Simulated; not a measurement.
Steps of a relaxation of C₂H₇AlS, SMILES `[CH3][AlH][CH2]S` with RKS PBE-D4/def2-SVP.

```sh
$ dft run in.yaml --threads 2 --pin off --events-out ev --progress --plain --max-ram 4352MiB
```

```yaml
crystal:
  periodic: [false, false, false]
  atoms:
    - {symbol: C, position_ang: [-1.017700, 1.686600, -0.349300]}
    - {symbol: Al, position_ang: [-0.676500, -0.175400, 0.063800]}
    - {symbol: C, position_ang: [1.158900, -0.725300, 0.485200]}
    - {symbol: S, position_ang: [1.841300, -1.946100, -0.710200]}
    - {symbol: H, position_ang: [-1.482200, 1.794700, -1.403800]}
    - {symbol: H, position_ang: [-1.802400, 2.144400, 0.366300]}
    - {symbol: H, position_ang: [-0.102900, 2.325600, -0.297700]}
    - {symbol: H, position_ang: [-1.806100, -1.239300, 0.041700]}
    - {symbol: H, position_ang: [1.854800, 0.181300, 0.498200]}
    - {symbol: H, position_ang: [1.227500, -1.157600, 1.544000]}
    - {symbol: H, position_ang: [0.870700, -2.945900, -0.217600]}
basis:
  gaussian: {orbitals: def2-SVP}
hamiltonian: {xc: pbe, dispersion: d4}
relax: {f_tol: 0.03, max_steps: 200}
```

Positions (Å) and forces (eV/Å) along the path, 11 of 11 steps:

```xyz
11
step=1 energy=-19601.4373 eV
C    -1.018    1.687   -0.349   -1.267    1.020   -0.422
Al   -0.676   -0.175    0.064    0.514    0.227   -0.199
C     1.159   -0.725    0.485    0.795    0.682    1.482
S     1.841   -1.946   -0.710   -1.759   -1.466    0.814
H    -1.482    1.795   -1.404    0.528   -0.046    1.112
H    -1.802    2.144    0.366    0.815   -0.462   -0.751
H    -0.103    2.326   -0.298   -0.241   -0.106   -0.072
H    -1.806   -1.239    0.042   -0.511   -0.540    0.008
H     1.855    0.181    0.498   -0.493   -0.759   -0.118
H     1.228   -1.158    1.544    0.129    0.330   -0.833
H     0.871   -2.946   -0.218    1.491    1.121   -1.021
11
step=2 energy=-19601.7512 eV
C    -1.043    1.711   -0.365   -0.426    0.423   -0.273
Al   -0.636   -0.153    0.061    0.126   -0.064   -0.002
C     1.188   -0.710    0.573    0.148    0.004    0.835
S     1.724   -1.977   -0.669   -0.435   -0.433   -0.026
H    -1.475    1.817   -1.398    0.176   -0.043    0.330
H    -1.834    2.129    0.317    0.289   -0.204   -0.181
H    -0.162    2.387   -0.300   -0.061   -0.058   -0.014
H    -1.771   -1.271    0.030   -0.088   -0.133   -0.014
H     1.908    0.151    0.500   -0.166   -0.436   -0.186
H     1.319   -1.115    1.614    0.000    0.117   -0.395
H     0.848   -3.027   -0.343    0.437    0.827   -0.075
11
step=3 energy=-19601.8540 eV
C    -1.042    1.697   -0.396    0.188   -0.028   -0.087
Al   -0.619   -0.161    0.096    0.039   -0.142   -0.057
C     1.197   -0.711    0.663    0.050   -0.057    0.188
S     1.643   -1.895   -0.706    0.008    0.324   -0.058
H    -1.469    1.780   -1.412   -0.062   -0.038   -0.183
H    -1.818    2.105    0.280   -0.119    0.027    0.169
H    -0.171    2.382   -0.349    0.027   -0.026    0.025
H    -1.747   -1.316    0.048    0.091    0.066    0.023
H     1.939    0.107    0.542   -0.043    0.030   -0.027
H     1.385   -1.157    1.663    0.005   -0.082   -0.094
H     0.768   -2.888   -0.408   -0.183   -0.073    0.100
11
step=4 energy=-19601.9216 eV
C    -1.027    1.663   -0.434    0.257   -0.153   -0.011
Al   -0.593   -0.176    0.135    0.024   -0.122   -0.138
C     1.215   -0.698    0.752   -0.024   -0.225    0.067
S     1.530   -1.761   -0.769    0.140    0.616    0.071
H    -1.459    1.707   -1.450   -0.072   -0.039   -0.169
H    -1.797    2.077    0.244   -0.139    0.076    0.149
H    -0.158    2.352   -0.408    0.026   -0.001    0.015
H    -1.704   -1.348    0.099    0.082    0.081    0.067
H     1.954    0.120    0.643    0.044    0.081    0.006
H     1.447   -1.246    1.692   -0.026   -0.010   -0.191
H     0.657   -2.747   -0.484   -0.312   -0.303    0.134
11
step=5 energy=-19601.9800 eV
C    -1.004    1.630   -0.465    0.107   -0.121    0.000
Al   -0.571   -0.203    0.127   -0.064   -0.011    0.005
C     1.218   -0.682    0.819    0.022   -0.231   -0.010
S     1.419   -1.609   -0.823    0.017    0.278    0.200
H    -1.451    1.653   -1.479   -0.023   -0.003   -0.060
H    -1.768    2.050    0.224   -0.027    0.019    0.030
H    -0.136    2.320   -0.454    0.016   -0.008   -0.011
H    -1.681   -1.369    0.164    0.034    0.049    0.051
H     1.961    0.135    0.734    0.030    0.034    0.050
H     1.480   -1.332    1.685   -0.052    0.095   -0.256
H     0.598   -2.649   -0.513   -0.061   -0.101    0.002
11
step=6 energy=-19602.0008 eV
C    -0.984    1.594   -0.494    0.109   -0.041   -0.030
Al   -0.606   -0.221    0.166   -0.125    0.025    0.054
C     1.180   -0.702    0.857    0.108    0.017   -0.019
S     1.435   -1.452   -0.853   -0.135   -0.005    0.004
H    -1.517    1.580   -1.468    0.014   -0.001    0.025
H    -1.664    2.089    0.234    0.007    0.043   -0.014
H    -0.082    2.232   -0.602   -0.043   -0.008    0.001
H    -1.802   -1.286    0.301    0.096   -0.087   -0.024
H     1.893    0.147    0.870    0.026    0.005    0.037
H     1.476   -1.433    1.634   -0.078    0.033   -0.005
H     0.738   -2.604   -0.623    0.022    0.020   -0.030
11
step=7 energy=-19601.9938 eV rejected
C    -0.957    1.587   -0.504   -0.284   -0.038    0.095
Al   -0.663   -0.217    0.227    0.338   -0.085   -0.059
C     1.159   -0.683    0.857   -0.098    0.201    0.051
S     1.343   -1.344   -0.902   -0.023   -0.146    0.215
H    -1.498    1.548   -1.472    0.009    0.034   -0.014
H    -1.614    2.146    0.200    0.007    0.066   -0.053
H    -0.038    2.192   -0.642    0.034   -0.112    0.020
H    -1.714   -1.424    0.385   -0.084    0.141   -0.040
H     1.895    0.144    0.920   -0.016   -0.030   -0.003
H     1.392   -1.444    1.626    0.088   -0.097   -0.164
H     0.760   -2.560   -0.675    0.028    0.067   -0.048
11
step=8 energy=-19602.0163 eV
C    -0.981    1.588   -0.496   -0.038   -0.010    0.063
Al   -0.622   -0.218    0.198   -0.052   -0.017   -0.007
C     1.180   -0.684    0.868   -0.015   -0.031   -0.002
S     1.372   -1.400   -0.867    0.044    0.032   -0.029
H    -1.508    1.563   -1.472    0.001   -0.012   -0.014
H    -1.651    2.128    0.210    0.026    0.011   -0.028
H    -0.065    2.202   -0.615    0.016   -0.002   -0.005
H    -1.750   -1.357    0.315    0.037    0.019    0.010
H     1.913    0.147    0.900    0.009   -0.016   -0.003
H     1.453   -1.446    1.622   -0.020    0.019   -0.013
H     0.725   -2.581   -0.642   -0.009    0.006    0.027
11
step=9 energy=-19602.0180 eV
C    -0.982    1.583   -0.496   -0.043    0.037    0.037
Al   -0.635   -0.220    0.209    0.029   -0.010    0.007
C     1.170   -0.685    0.871    0.013    0.059   -0.008
S     1.377   -1.365   -0.877   -0.024   -0.036    0.038
H    -1.526    1.546   -1.463    0.003    0.004   -0.001
H    -1.623    2.161    0.207    0.034   -0.024   -0.035
H    -0.052    2.170   -0.650   -0.013   -0.025    0.000
H    -1.745   -1.373    0.338    0.003    0.017   -0.009
H     1.909    0.140    0.926   -0.018   -0.006    0.021
H     1.429   -1.462    1.613    0.010   -0.011   -0.017
H     0.743   -2.553   -0.657    0.006   -0.006   -0.031
11
step=10 energy=-19602.0185 eV
C    -0.983    1.581   -0.497   -0.015    0.030    0.011
Al   -0.636   -0.220    0.213    0.014   -0.007    0.002
C     1.169   -0.684    0.875   -0.003    0.008    0.004
S     1.379   -1.359   -0.875   -0.008   -0.008    0.009
H    -1.538    1.542   -1.458    0.006    0.003    0.010
H    -1.611    2.170    0.209    0.020   -0.015   -0.020
H    -0.050    2.158   -0.666   -0.018   -0.016    0.001
H    -1.746   -1.370    0.339   -0.004    0.001   -0.006
H     1.904    0.143    0.940   -0.002   -0.015   -0.008
H     1.429   -1.466    1.612    0.000    0.002   -0.006
H     0.748   -2.552   -0.671    0.010    0.017    0.004
11
step=11 energy=-19602.0187 eV
C    -0.985    1.581   -0.496   -0.002    0.007   -0.001
Al   -0.635   -0.220    0.212    0.002   -0.005   -0.004
C     1.169   -0.683    0.876   -0.001    0.000    0.001
S     1.380   -1.359   -0.873   -0.005   -0.008    0.001
H    -1.545    1.544   -1.454    0.001   -0.001    0.005
H    -1.605    2.172    0.213    0.004   -0.001   -0.001
H    -0.051    2.155   -0.671   -0.003   -0.002   -0.001
H    -1.747   -1.370    0.331   -0.002   -0.002    0.000
H     1.905    0.142    0.940    0.000   -0.003   -0.001
H     1.428   -1.466    1.612   -0.001    0.003    0.000
H     0.751   -2.553   -0.667    0.005    0.012    0.001
```

Hardware: 2 threads of an Arm Neoverse V1 on a shared host. Wall time 22 s, peak host memory 0.13 GiB.
